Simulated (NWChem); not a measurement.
```
               SMILES   formula  geometry optimised at
-  ------------------  --------  ---------------------
A  [NH2][Hf]([F])=[S]   HfNH2SF          PBE0/def2-SVP
B           [OH][CdH]     CdH2O          PBE0/def2-SVP
C            COB(O)Cl  CH4BClO2          PBE0/def2-SVP
D     [CH3][SnH2][Cl]   CH5ClSn          PBE0/def2-SVP
```

Problem. Rank by lowest singlet excitation energy, lowest first, as NWChem gives it at PBE/def2-SVP, full TDDFT; def2 core potentials past Kr. Flexible species stand in one conformer each, which need not be the lowest.

Solution. A (1.97 eV), B (4.79 eV), D (5.76 eV), C (7.69 eV)
